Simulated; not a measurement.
**Molecular dynamics of NaH8BrO4**

input.yaml

```yaml
crystal:
  lattice:
    - [5.973961, 0.0, 0.0]
    - [0.0, 5.973961, 0.0]
    - [0.0, 0.0, 5.973961]
  atoms:
    - { symbol: O, position: [0.59178718, 0.30664143, 0.06278428] }
    - { symbol: H, position: [0.68133378, 0.3875673, -0.05337936] }
    - { symbol: H, position: [0.53001434, 0.42439861, 0.15805029] }
    - { symbol: O, position: [0.24474199, 0.82878415, 0.41529413] }
    - { symbol: H, position: [0.11398193, 0.8349217, 0.31526191] }
    - { symbol: H, position: [0.20821275, 0.69871134, 0.50818394] }
    - { symbol: O, position: [0.17017621, 0.32023145, 0.25274932] }
    - { symbol: H, position: [0.06847163, 0.40442651, 0.15506532] }
    - { symbol: H, position: [0.2577901, 0.23116914, 0.14670174] }
    - { symbol: O, position: [0.78460393, 0.98737016, 0.31483328] }
    - { symbol: H, position: [0.71322975, 1.10146319, 0.2174022] }
    - { symbol: H, position: [0.66545796, 0.88756157, 0.36262575] }
    - { symbol: Na, position: [0.03148742, 0.13462025, 0.57193165] }
    - { symbol: Br, position: [0.90679411, 0.55837061, 0.73705434] }
basis:
  ecutwfc: 420.0
kpoints:
  mp_grid: { grid: [1, 1, 1] }
hamiltonian:
  xc: pbe
  dispersion: d3bj
scf:
  occupations: { method: fermi_dirac, width: 0.05 }
  lower_state_search: "off"
md:
  timestep: 0.5
  n_steps: 300
  ensemble: nvt_langevin
  temperature: 300.0
  initial_velocities: maxwell_boltzmann
  seed: 939994
  friction: 0.02
  masses: [{ species: H, mass: 2.014 }]
```

Run as:

```bash
$ dft run input.yaml --threads 1 --pin off --max-ram 3072MiB --backend cpu --events-out ev --progress --plain --runs-dir out
```

It starts from a partly relaxed structure (largest force component 0.37 eV/Å).

Output, in part (step lines):

```
md step     0: t =     0.00 fs  T =   278.6 K  F+E_penalty+E_count = -6671.04714591 eV  E_kin = 0.504114 eV  (8 SCF iters)
md step     1: t =     0.50 fs  T =   257.6 K  F+E_penalty+E_count = -6671.04636510 eV  E_kin = 0.466172 eV  (7 SCF iters)
md step     2: t =     1.00 fs  T =   257.1 K  F+E_penalty+E_count = -6671.03306562 eV  E_kin = 0.465231 eV  (7 SCF iters)
md step     3: t =     1.50 fs  T =   236.1 K  F+E_penalty+E_count = -6671.01115505 eV  E_kin = 0.427299 eV  (7 SCF iters)
md step     4: t =     2.00 fs  T =   238.4 K  F+E_penalty+E_count = -6670.98703208 eV  E_kin = 0.431465 eV  (7 SCF iters)
md step     5: t =     2.50 fs  T =   222.8 K  F+E_penalty+E_count = -6670.96286941 eV  E_kin = 0.403225 eV  (5 SCF iters)
md step     6: t =     3.00 fs  T =   197.4 K  F+E_penalty+E_count = -6670.94109137 eV  E_kin = 0.357307 eV  (5 SCF iters)
md step     7: t =     3.50 fs  T =   194.0 K  F+E_penalty+E_count = -6670.92502539 eV  E_kin = 0.350997 eV  (5 SCF iters)
[... lines left out ...]
md step   299: t =   149.50 fs  T =   363.6 K  F+E_penalty+E_count = -6671.20764182 eV  E_kin = 0.657963 eV  (5 SCF iters)
md step   300: t =   150.00 fs  T =   339.8 K  F+E_penalty+E_count = -6671.18408652 eV  E_kin = 0.614935 eV  (7 SCF iters)
```

The steps, from the saved trajectory:

| time (fs) | T (K) | potential energy less start (eV) |
| --- | --- | --- |
| 0.0 | 279 | 0.000 |
| 5.0 | 179 | 0.135 |
| 10.0 | 146 | 0.161 |
| 15.0 | 255 | 0.071 |
| 20.0 | 192 | 0.174 |
| 25.0 | 275 | 0.091 |
| 30.0 | 299 | 0.054 |
| 35.0 | 235 | 0.176 |
| 40.0 | 292 | 0.021 |
| 45.0 | 344 | 0.006 |
| 50.0 | 269 | 0.146 |
| 55.0 | 304 | -0.031 |
| 60.0 | 338 | 0.051 |
| 65.0 | 372 | 0.049 |
| 70.0 | 434 | -0.064 |
| 75.0 | 350 | 0.049 |
| 80.0 | 342 | 0.069 |
| 85.0 | 314 | 0.111 |
| 90.0 | 342 | 0.157 |
| 95.0 | 312 | 0.173 |
| 100.0 | 353 | 0.320 |
| 105.0 | 271 | 0.350 |
| 110.0 | 329 | 0.214 |
| 115.0 | 424 | 0.140 |
| 120.0 | 412 | 0.039 |
| 125.0 | 441 | 0.003 |
| 130.0 | 392 | -0.072 |
| 135.0 | 416 | -0.190 |
| 140.0 | 345 | -0.057 |
| 145.0 | 317 | -0.007 |
| 150.0 | 340 | -0.137 |

The run went to its last step. The mean temperature of the second half is 18 % above the set value. A run of 0.15 ps of so small a system gives no equilibrium averages. Limits of this set-up: coarse k mesh.

Mean squared displacements from the first frame to the last, about the centre of mass: O 0.36 Å², H 0.56 Å², Na 0.32 Å², Br 0.02 Å².

Last frame:

```xyz
14
Lattice="5.9740 0.0000 0.0000 0.0000 5.9740 0.0000 0.0000 0.0000 5.9740" Properties=species:S:1:pos:R:3
O 3.612 1.754 0.451
H 4.234 2.159 -0.218
H 3.696 2.324 1.227
O 1.823 4.652 2.662
H 1.657 3.854 2.057
H 1.331 4.341 3.472
O 1.175 2.487 1.097
H 0.602 2.790 0.379
H 1.928 2.108 0.586
O 4.277 6.156 2.391
H 4.131 6.587 1.509
H 3.535 5.482 2.439
Na 0.343 0.586 2.820
Br 5.458 3.111 4.360
```

The run took 3.7 min on 1 thread of Arm Neoverse V1, on a shared host, peak memory 0.34 GiB.
